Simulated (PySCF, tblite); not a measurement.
Species: 2,6-dimethylpyridinium, C7H10N (charge +1).
Atom-mapped SMILES: `[CH3:1][c:2]1[cH:3][cH:4][cH:5][c:6]([CH3:7])[nH+:8]1` (hydrogens: H9, H10, H11 on C1; H12 on C3; H13 on C4; H14 on C5; H15, H16, H17 on C7; H18 on N8)

Jobs on this species (18 atoms, 58 electrons) with PySCF (density fitting) and tblite. Hardware of each: one thread, Arm Neoverse V1 (aarch64) (shared host). Times come from a shared host and carry two figures at best.

Problem. Rank these jobs by wall time, shortest first.
A. delta-SCF UKS SCAN, pcX-2 on the ionised atom, pcseg-1 elsewhere, spin-free X2C; ΔSCF core ionisation, 5 holes; 193 basis functions
B. PBE0/def2-SVPD; 10 singlets by full TDDFT, 4 Tamm–Dancoff triplets, polarisability, ΔSCF ions; 240 basis functions
D. PBE0/def2-SVPD, IEF-PCM methanol; 6 singlets by full TDDFT, polarisability; 240 basis functions
E. PBE0/pcSseg-1, IEF-PCM methanol; shieldings, ring-centre shieldings, charges and field gradients; 186 basis functions

Solution. E (24 s), D (39 s), A (64 s), B (1.8 min).

All jobs:

| level and settings | work | basis functions | SCF cycles | wall time |
| --- | --- | --- | --- | --- |
| GFN2-xTB | Hessian by finite differences | – | – | – |
| WP04/pcSseg-1 | shieldings, ring-centre shieldings | 186 | 14 | 21 s |
| PBE0/pcSseg-1, IEF-PCM methanol | shieldings, ring-centre shieldings, charges and field gradients | 186 | 13 | 24 s |
| PBE0/pcSseg-1 | shieldings, ring-centre shieldings, charges and field gradients | 186 | 14 | 24 s |
| PBE0/def2-SVPD, IEF-PCM methanol | 6 singlets by full TDDFT, polarisability | 240 | 13 | 39 s |
| delta-SCF UKS SCAN, pcX-2 on the ionised atom, pcseg-1 elsewhere, spin-free X2C | ΔSCF core ionisation, 5 holes | 193 | 101 | 64 s |
| PBE0-D3(BJ)/def2-SVP, grid level 1 | geometry optimisation from a GFN2-xTB start shaken at random | 162 | 46 | 79 s |
| B3LYP/pcJ-1 | spin–spin couplings from 18 perturbed nuclei, spin–dipole term for 1 of them | 316 | 14 | 94 s |
| PBE0/def2-SVPD | 10 singlets by full TDDFT, 4 Tamm–Dancoff triplets, polarisability, ΔSCF ions | 240 | 14 | 1.8 min |
